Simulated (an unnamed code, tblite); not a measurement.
Species of one formula, Ga₁₂N₁₂ (singlet), each relaxed with PBE-D4/def2-SVP in the unnamed code.

The xTB rows come from tblite. Correlated methods freeze 120 core orbitals; core or outer-core shells of Ga are correlated, in sets that lack core-valence functions. Single mean-field runs in def2-SVP, def2-TZVP are fitted with def2-universal-jkfit.

Other spin states weren't relaxed.

A: Ga₁₂N₁₂

Cartesian coordinates in Å:
```
Ga 1.177 1.132 2.947
Ga -1.114 0.187 1.911
Ga -0.921 2.008 -0.188
Ga -2.942 0.773 -1.453
Ga 0.471 -1.778 2.824
Ga -1.734 -1.346 -0.330
Ga 1.734 1.346 0.330
Ga -0.472 1.778 -2.824
Ga 2.942 -0.773 1.453
Ga 0.921 -2.008 0.188
Ga 1.113 -0.188 -1.911
Ga -1.176 -1.134 -2.948
N -0.092 -0.132 3.624
N 0.085 1.783 1.460
N -2.222 0.522 0.349
N -2.001 2.393 -1.851
N -0.768 -1.737 1.311
N -2.836 -1.059 -1.997
N 2.837 1.060 1.997
N 0.767 1.738 -1.311
N 2.000 -2.392 1.850
N 2.221 -0.521 -0.349
N -0.085 -1.785 -1.460
N 0.092 0.132 -3.624
```

B: Ga₁₂N₁₂ (started as a model of: (GaN)12 cage of four- and six-membered rings)

```xyz
24

Ga    4.038    1.145   -0.097
Ga    3.244    0.841   -2.529
Ga    2.801   -1.116   -0.378
Ga    1.238    0.668    1.346
Ga    1.571    2.309   -1.198
Ga    0.315   -0.245   -1.906
Ga   -0.222   -1.845    0.581
Ga   -1.726   -0.021    2.502
Ga   -1.331    1.422   -0.021
Ga   -2.647   -1.172   -0.925
Ga   -3.993    0.246    1.273
Ga   -3.289   -2.232    1.353
N     3.465    2.465   -1.348
N     4.212   -0.371   -1.421
N     3.021    0.117    1.156
N     0.437    2.053    0.273
N     1.356    1.077   -2.734
N     1.055   -1.646   -0.812
N    -0.004   -0.596    2.031
N    -2.514    1.449    1.433
N    -1.489    0.189   -1.493
N    -1.863   -2.643    0.145
N    -3.364   -0.958    2.769
N    -4.314   -1.136    0.000
```

C: Ga₁₂N₁₂

```xyz
24

Ga   -2.0714   -2.0346    0.3103
Ga   -0.0064   -1.4838    2.4172
Ga    0.4868   -3.0963    0.1994
Ga   -1.0387    2.1474    1.5344
Ga   -2.8302    0.6343   -0.3384
Ga   -1.1509    2.6639   -1.2010
Ga    1.3153    0.8562    1.9835
Ga    2.4844   -1.2063    0.6458
Ga    1.4521    2.4248   -0.2371
Ga   -0.1690   -0.1100   -0.2549
Ga    0.4879    1.0038   -2.6983
Ga    1.2468   -1.6650   -2.0494
N    -0.8326   -2.9781    1.5908
N    -3.5054   -0.9069    0.3688
N    -2.3929    2.5102    0.2566
N     1.8750   -0.9698    2.4845
N     0.8241    2.7267    1.5858
N    -0.6259    0.2483    1.7531
N    -0.4988   -1.9295   -1.0036
N    -1.2688    0.7788   -1.6620
N     1.8046    0.5190    0.0245
N     2.1917   -2.6412   -0.5600
N     0.6313    2.8471   -1.8943
N     1.5911   -0.3392   -3.2557
```

D: Ga₁₂N₁₂ (started as a model of: (GaN)12 cage of four- and six-membered rings)

```tsv
atom	x (Å)	y (Å)	z (Å)
Ga1	1.8758	2.1180	-0.2411
Ga2	2.7564	-0.3201	-0.6024
Ga3	0.6857	0.6447	-2.6790
Ga4	-1.1166	2.4395	-0.9297
Ga5	-0.5796	2.2551	1.6253
Ga6	1.7197	0.2892	2.2408
Ga7	-0.6858	-0.6445	2.6790
Ga8	1.1164	-2.4397	0.9297
Ga9	0.5796	-2.2551	-1.6253
Ga10	-1.7197	-0.2893	-2.2410
Ga11	-2.7564	0.3201	0.6024
Ga12	-1.8756	-2.1180	0.2413
N13	2.8458	0.8946	0.8988
N14	2.2719	1.0918	-1.8307
N15	-1.0417	1.4986	-2.5249
N16	0.3480	3.0918	0.1501
N17	-2.2220	2.0949	0.6183
N18	0.1008	1.1061	2.9107
N19	1.0415	-1.4985	2.5247
N20	2.2218	-2.0948	-0.6182
N21	-0.1006	-1.1059	-2.9107
N22	-0.3481	-3.0920	-0.1503
N23	-2.2720	-1.0918	1.8308
N24	-2.8454	-0.8946	-0.8987
```

**Question.** Estimate their order by electronic energy at r2SCAN0-D4/def2-TZVP, counted from the lowest.

**Answer.** D (0.0) < B (421.6) < A (429.9) < C (729.7), in kJ/mol.

**Question.** Do the other levels pick the same lowest one?

**Answer.** All that were run do. Energies above each level's lowest (kJ/mol):

| level | A | B | C | D |
| --- | --- | --- | --- | --- |
| GFN1-xTB | 308.2 | 201.2 | 227.1 | 0.0 |
| GFN2-xTB | 80.6 | 99.3 | 160.2 | 0.0 |
| HF/def2-SVP | 565.3 | 494.9 | 934.4 | 0.0 |
| PBE-D4/def2-SVP | 363.0 | 370.3 | 596.0 | 0.0 |
| PBE-D4/def2-TZVP | 377.7 | 363.0 | 594.8 | 0.0 |
| r2SCAN-D4/def2-TZVP | 405.0 | 392.2 | 669.1 | 0.0 |
| PBE0-D4/def2-SVP | 399.5 | 414.2 | 687.5 | 0.0 |
| PBE0-D4/def2-TZVP | 412.3 | 405.9 | 683.3 | 0.0 |
| r2SCAN0-D4/def2-TZVP | 429.9 | 421.6 | 729.7 | 0.0 |
| MP2/def2-SVP | 443.4 | 429.5 | 716.4 | 0.0 |
Point groups (tolerance 0.1 Å): A D3d, B not assigned, C C2v, D Th. From def2-SVP to def2-TZVP the PBE0 values move by up to 12.8 kJ/mol, so results in the small set are rough.

Time and hardware: timed runs behind this (inputs of 24 atoms), on AMD EPYC 7R13, plus one NVIDIA H100 GPU for 28 of the runs. Of these: PBE-D4/def2-SVP single point in the unnamed code (4 runs), 4 to 44 s each on one NVIDIA H100 GPU, with 4 threads; MP2/def2-SVP single point in the unnamed code (4 runs), 9.5 to 18 s each on one NVIDIA H100 GPU, with 4 threads; PBE-D4/def2-TZVP single point in the unnamed code (4 runs), 12 to 36 s each on one NVIDIA H100 GPU, with 4 threads; r2SCAN0-D4/def2-TZVP single point in the unnamed code (4 runs), 11 to 24 s each on one NVIDIA H100 GPU, with 4 threads; PBE0-D4/def2-TZVP single point in the unnamed code (4 runs), 13 to 31 s each on one NVIDIA H100 GPU, with 4 threads. Each time covers all that its run computed. The hosts and some GPUs were shared, so the times are rough. The unnamed code was a development build.
